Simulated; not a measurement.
Born–Oppenheimer molecular dynamics of ClFGeH2 (5 atoms, charge 0, multiplicity 1). It starts at the highest image of a converged band, a first-order saddle point between two minima.

All numbers below come from an electronic-structure code, RKS PBE/def2-SVP.

- ensemble: NVE (velocity Verlet)
- time step: 0.5 fs
- steps asked: 200
- starting velocities drawn for: 100 K
- seed: 11924

Frames 1 fs apart, positions in Å, forces in eV/Å.

Velocities at 70 fs (Å/ps):

```
Ge -0.56 1.29 -0.19
H 46.12 39.04 -22.52
F 3.06 -4.62 3.08
H -79.55 -24.66 29.13
Cl 0.46 -0.57 -1.45
```

```xyz
5
Properties=species:S:1:pos:R:3:forces:R:3 time_fs=70 energy_less_start_eV=-0.637 T=1743
Ge -0.266 0.044 0.363 3.80 1.71 -0.71
H 0.341 0.416 1.796 -1.39 -0.56 -0.05
F 1.718 -0.103 0.260 -2.65 0.28 -0.53
H -0.887 1.331 -0.528 0.54 -1.21 0.88
Cl -0.845 -1.697 -0.756 -0.29 -0.21 0.41
5
Properties=species:S:1:pos:R:3:forces:R:3 time_fs=71 energy_less_start_eV=-0.569 T=1567
Ge -0.266 0.046 0.363 3.63 1.60 -0.56
H 0.381 0.452 1.774 -1.41 -0.60 -0.01
F 1.721 -0.107 0.263 -2.60 0.30 -0.61
H -0.963 1.300 -0.495 0.65 -1.09 0.76
Cl -0.845 -1.698 -0.757 -0.26 -0.21 0.43
5
Properties=species:S:1:pos:R:3:forces:R:3 time_fs=72 energy_less_start_eV=-0.529 T=1465
Ge -0.266 0.047 0.363 3.49 1.39 -0.41
H 0.406 0.483 1.751 -1.41 -0.62 0.07
F 1.722 -0.112 0.266 -2.54 0.32 -0.69
H -1.034 1.260 -0.455 0.69 -0.88 0.58
Cl -0.844 -1.698 -0.759 -0.22 -0.21 0.45
5
Properties=species:S:1:pos:R:3:forces:R:3 time_fs=73 energy_less_start_eV=-0.510 T=1415
Ge -0.265 0.049 0.362 3.39 1.09 -0.26
H 0.419 0.508 1.729 -1.38 -0.61 0.19
F 1.722 -0.116 0.268 -2.49 0.33 -0.76
H -1.098 1.211 -0.409 0.66 -0.60 0.36
Cl -0.844 -1.699 -0.760 -0.18 -0.21 0.47
5
Properties=species:S:1:pos:R:3:forces:R:3 time_fs=74 energy_less_start_eV=-0.500 T=1389
Ge -0.264 0.051 0.362 3.35 0.70 -0.14
H 0.418 0.526 1.708 -1.31 -0.59 0.37
F 1.720 -0.120 0.270 -2.45 0.35 -0.83
H -1.156 1.156 -0.359 0.55 -0.26 0.11
Cl -0.844 -1.700 -0.761 -0.14 -0.21 0.49
5
Properties=species:S:1:pos:R:3:forces:R:3 time_fs=75 energy_less_start_eV=-0.490 T=1364
Ge -0.263 0.053 0.362 3.36 0.27 -0.05
H 0.405 0.539 1.692 -1.21 -0.54 0.59
F 1.718 -0.124 0.271 -2.42 0.36 -0.90
H -1.209 1.099 -0.309 0.36 0.11 -0.15
Cl -0.844 -1.700 -0.762 -0.09 -0.20 0.50
5
Properties=species:S:1:pos:R:3:forces:R:3 time_fs=76 energy_less_start_eV=-0.479 T=1336
Ge -0.261 0.055 0.361 3.40 -0.17 -0.01
H 0.380 0.547 1.681 -1.09 -0.47 0.83
F 1.714 -0.128 0.272 -2.40 0.38 -0.95
H -1.258 1.043 -0.260 0.14 0.46 -0.39
Cl -0.844 -1.701 -0.763 -0.04 -0.20 0.52
5
Properties=species:S:1:pos:R:3:forces:R:3 time_fs=77 energy_less_start_eV=-0.474 T=1323
Ge -0.258 0.057 0.361 3.40 -0.53 -0.03
H 0.345 0.551 1.677 -0.95 -0.40 1.05
F 1.708 -0.131 0.273 -2.39 0.41 -0.98
H -1.306 0.991 -0.214 -0.06 0.73 -0.57
Cl -0.843 -1.702 -0.763 0.00 -0.21 0.53
5
Properties=species:S:1:pos:R:3:forces:R:3 time_fs=78 energy_less_start_eV=-0.488 T=1359
Ge -0.255 0.059 0.360 3.32 -0.76 -0.08
H 0.300 0.551 1.685 -0.82 -0.35 1.20
F 1.702 -0.135 0.273 -2.40 0.45 -0.99
H -1.354 0.946 -0.174 -0.14 0.87 -0.66
Cl -0.843 -1.703 -0.764 0.05 -0.21 0.53
5
Properties=species:S:1:pos:R:3:forces:R:3 time_fs=79 energy_less_start_eV=-0.530 T=1466
Ge -0.252 0.061 0.360 3.12 -0.83 -0.11
H 0.248 0.547 1.703 -0.72 -0.33 1.22
F 1.694 -0.138 0.272 -2.42 0.49 -0.98
H -1.404 0.909 -0.140 -0.07 0.88 -0.66
Cl -0.843 -1.704 -0.764 0.10 -0.20 0.53
5
Properties=species:S:1:pos:R:3:forces:R:3 time_fs=80 energy_less_start_eV=-0.595 T=1635
Ge -0.248 0.063 0.360 2.81 -0.77 -0.04
H 0.189 0.540 1.733 -0.65 -0.37 1.08
F 1.685 -0.141 0.271 -2.44 0.55 -0.94
H -1.454 0.881 -0.113 0.15 0.79 -0.61
Cl -0.843 -1.706 -0.764 0.14 -0.19 0.52
5
Properties=species:S:1:pos:R:3:forces:R:3 time_fs=81 energy_less_start_eV=-0.670 T=1827
Ge -0.244 0.064 0.359 2.41 -0.63 0.15
H 0.123 0.530 1.773 -0.60 -0.45 0.76
F 1.675 -0.143 0.270 -2.43 0.61 -0.88
H -1.503 0.860 -0.091 0.45 0.65 -0.54
Cl -0.843 -1.707 -0.764 0.17 -0.18 0.51
```

Of the whole run (100 fs, mean temperature of the second half 2806 K): The conserved energy stayed within 0.27 meV per atom of its start (net change -0.11 meV per atom), so the integration is sound. The kinetic energy rose, since the run started high on the potential surface and went downhill. A run of 0.1 ps of so small a system gives no equilibrium averages. The orbitals stay closed-shell, which can raise the energy where a bond breaks towards radicals; this wasn't checked here.

Time of the run: 5.1 min on 1 thread of Arm Neoverse V1, on a shared host, peak memory 0.12 GiB.
